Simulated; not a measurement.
The numbers below are computed, except where a source is named.
Q: These are the eigenvalues of the occupied orbitals of an atom or ion with whole-number occupations (Ry). Level of theory: non-relativistic Kohn-Sham, LDA (Slater exchange, Perdew-Wang correlation), spin-unpolarised, spherical densities, point nucleus (a radial shooting solver on a logarithmic mesh with Libxc functionals).

orbital  eigenvalue
1s        -6599.874
2s        -1156.596
2p        -1118.041
3s        -308.3323
3p        -289.6727
3d        -254.7651
4s        -97.32445
4p        -88.89500
4d        -73.22483
4f        -51.68204
5s        -41.82146
5p        -38.43084

Which element is it, and in what charge state? The configuration may be excited.

A: Z = 87, francium, charge +20: Fr20+ in [Kr] 4d10 4f14 5s2 5p5. The list shows which subshells hold electrons but not how many an open one holds; the 1s level, -3299.9 hartree, gives Z - s = 81.2 by -(Z - s)^2/2, which with screening narrows Z to a few neighbours, and the depths of the outer levels then fix element, charge and occupations together.

The run behind this took 0.16 s on one thread (processor not recorded).
